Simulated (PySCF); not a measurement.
A species of formula C8H10N2 has this rotational fingerprint, computed with PBE0-D3(BJ)/def2-SVP geometry optimisation, gas phase in PySCF 2.14.0:

| Quantity | Value |
| --- | --- |
| Rotational constants | A = 1609, B = 897.9, C = 799.0 MHz |
| Dipole components | \|μa\| = 1.63 D, \|μb\| = 2.82 D, \|μc\| = 2.15 D |
| Inertial defect | -244.48 u·Å² |
| κ | -0.76 |

Question: Which candidate fits, each taken in the one conformer that was computed?
A. `[CH3:1]/[C:2](=[CH:3]/[CH2:4][CH2:5][C:6]#[N:7])[CH2:8][C:9]#[N:10]` with C2–C3–C4–C5 -102°, C3–C4–C5–C6 64°, C1–C2–C8–C9 109°
B. `[N:1]#[C:2][C@H:3]1[CH2:4][CH2:5][C@H:6]([C:7]#[N:8])[CH2:9][CH2:10]1` with C2–C3–C4–C5 68°, C3–C4–C5–C6 55°, C4–C5–C6–C7 68°, C5–C6–C9–C10 55°
C. `[CH3:1][c:2]1[cH:3][n:4][n:5][cH:6][c:7]1[CH:8]1[CH2:9][CH2:10]1` with C6–C7–C8–C9 -16°
D. `[CH2:1]=[CH:2][c:3]1[cH:4][cH:5][n:6][n:7]1[CH:8]1[CH2:9][CH2:10]1` with C1–C2–C3–C4 -7°, N6–N7–C8–C9 -37°
E. `[CH3:1]/[N:2]=[CH:3]\[c:4]1[cH:5][cH:6][n:7][cH:8][c:9]1[CH3:10]` with N2–C3–C4–C5 -55°

Answer: A. It is C/C(=C/CCC#N)CC#N, an asymmetric top, point group C1. The candidates at the same level (rigid rotor, commonest isotopes):

| SMILES | A (MHz) | B (MHz) | C (MHz) | μa (D) | μb (D) | μc (D) | Δ (u·Å²) | point group | rotor |
| --- | --- | --- | --- | --- | --- | --- | --- | --- | --- |
| Cc1cnncc1C1CC1 | 2328 | 1123 | 804.2 | 4.17 | 3.15 | 0.41 | -38.69 | C1 | asymmetric top |
| C/N=C\c1ccncc1C | 2154 | 1091 | 789.8 | 0.61 | 0.44 | 0.19 | -58.03 | C1 | asymmetric top |
| C=Cc1ccnn1C1CC1 | 1999 | 1245 | 803.1 | 0.11 | 2.04 | 0.00 | -29.43 | C1 | asymmetric top |
| N#C[C@H]1CC[C@H](C#N)CC1 | 2855 | 920.3 | 875.5 | 0.00 | 0.00 | 0.00 | -148.83 | C2h | near-prolate asymmetric top |
| C/C(=C/CCC#N)CC#N | 1609 | 897.9 | 799.0 | 1.63 | 2.82 | 2.15 | -244.48 | C1 | asymmetric top |

`C/N=C\c1ccncc1C` has A 34 % too high; `Cc1cnncc1C1CC1` has A 45 % too high; `C=Cc1ccnn1C1CC1` has B 39 % too high; `N#C[C@H]1CC[C@H](C#N)CC1` has A 77 % too high. No structure here is proved a minimum.

Cost: 5 timed runs behind this (PBE0-D3(BJ)/def2-SVP geometry optimisation; inputs of 20 atoms) took 64 s to 4 min of wall time each (median 2.3 min), on one thread of Arm Neoverse V1 or Arm Neoverse V2 (where recorded). Some hosts were shared with other jobs, which can slow a run.
